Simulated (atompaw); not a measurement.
How hard is this Fe PAW (atompaw) potential?

Fe (Z = 26), PAW, made with atompaw 4.2.0.5 (LDA (PW92), scalar-relativistic). Core [Ne], reference 3s2 3p6 3d6 4s2 4p0. Waves: 3s (bound): rc 1.05 bohr; 4s (bound): rc 2.00 bohr; 3p (bound): rc 0.95 bohr; 4p (bound, empty): rc 2.00 bohr; 3d (bound): rc 2.00 bohr; 3d channel at 3.6 Ry: rc 2.00 bohr. Local part: troulliermartins scheme with l = 3 at 0 Ry, radius 1.65 bohr. Core correction: smooth core density matched at 1.10 bohr. Augmentation charge: besselshape compensation charge, radius 1.80 bohr; PAW radius 2.00 bohr; waves and projectors: custom rrkj gramschmidtortho.

The pseudo-atom Hamiltonian at the reference potential is diagonalised in spherical Bessel functions j_l(qr) that vanish at 20 bohr, with q² up to the cutoff. All-electron valence levels (Ry): 3s -6.8732, 4s -0.4029, 3p -4.4048, 4p -0.1052, 3d -0.5698.

Task: How do the lowest levels (Ry) of each channel move with the cutoff, and are there ghosts?

Result:

```csv
cutoff (Ry),s #1,s #2,p #1,p #2,d #1,f #1,f #2,Σ f·Δε (mRy)
8,-3.6572,-0.4009,-0.1035,0.0484,0.0611,0.1123,0.2380,36028.3
21,-6.7132,-0.4029,-0.5569,-0.1050,-0.5637,0.1123,0.2380,23442.9
40,-6.8679,-0.4029,-4.0818,-0.1052,-0.5697,0.1123,0.2380,1948.4
70,-6.8729,-0.4029,-4.3945,-0.1052,-0.5698,0.1123,0.2380,61.7
110,-6.8731,-0.4029,-4.4041,-0.1052,-0.5698,0.1123,0.2380,3.5
200,-6.8731,-0.4029,-4.4046,-0.1052,-0.5698,0.1123,0.2380,0.4
400,-6.8731,-0.4029,-4.4047,-0.1052,-0.5698,0.1123,0.2380,0.0
```

Result: no extra level below or beside the all-electron valence levels (s, p, d, f tested); 10 mRy is reached at 90 Ry and 1 mRy at 160 Ry.

Timing: the atompaw run behind this took 8.6 s of wall time on one thread (processor not recorded).
